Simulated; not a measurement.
Computed with an electronic-structure code on PBE0-D4/def2-TZVP structures; ΔE is electronic, products minus reactants. CCSD(T)/CBS adds triple-zeta CCSD(T) − MP2 to the extrapolated MP2 energy (def2 sets, frozen cores). DFT in def2-TZVPP. For Se outer-core shells are correlated without core-valence functions, which leaves a few kJ/mol of doubt a bond. Scalar relativity is left out up to krypton. Each species was taken in one conformer, which may not be the lowest.

Consider the substitution at a C–C bond: `CC1=NC1C` + `CC(=O)[SeH]` → `C[Se]C(C)=O` + `CC1=NC1`.

```tsv
level	ΔE (kcal/mol)
ωB97X-V	3.6
PBE	3.3
r2SCAN	3.5
CCSD/def2-TZVPP	3.5
```

**Question.** What does CCSD(T)/CBS give? (Estimate.)

**Answer.** The calculation gave: +3.2 kcal/mol. The listed levels differ from it by 0.4, 0.1, 0.3, 0.3 kcal/mol.

Largest T1 diagnostic among the species: 0.014.

In def2-TZVPP, CCSD(T) changes the Hartree–Fock value by −1.4 kcal/mol (the triples alone add −0.3 kcal/mol) and MP2 changes it by −1.7 kcal/mol.

CCSD(T)/CBS has its own doubt, a few kJ/mol and more with outer-core shells, so smaller differences from it don't rank the levels.

Wall-clock times of runs on species here (8 to 12 atoms): PBE0-D4/def2-TZVPP single point (4 runs), 2 to 3.6 s each; CCSD(T)/def2-TZVPP single point (4 runs), 52 s to 4.7 min each. They ran on 2 to 4 threads of Arm Neoverse V1 or Arm Neoverse V2. The hosts were shared, so the times are rough. The program was a development build.
